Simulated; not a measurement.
Values are calculated unless marked as measured or tabulated.
Problem. These are the eigenvalues of the occupied orbitals of an atom or ion with whole-number occupations (eV). Code: a radial shooting solver on a logarithmic mesh with Libxc functionals. Model: non-relativistic Kohn-Sham, LB94 model potential, spin-polarised, spherical densities, point nucleus.

| orbital | eigenvalue |
|---|---|
| 1s down | -136492.4 |
| 1s up | -136466.8 |
| 2s up | -32677.17 |
| 2s down | -32544.04 |
| 2p up | -32317.93 |

Which element is it, and in what charge state? The configuration may be excited. Open shells, if any, are filled with parallel spins first.

Solution. Z = 102, nobelium, charge +95: No95+ in [He] 2s2 2p3. The list shows which subshells hold electrons but not how many an open one holds; the 1s level, -5016 hartree, gives Z - s = 100.2 by -(Z - s)^2/2, which with screening narrows Z to a few neighbours, and the depths of the outer levels then fix element, charge and occupations together.

Timing: the calculation behind this took 0.06 s on one thread (processor not recorded).
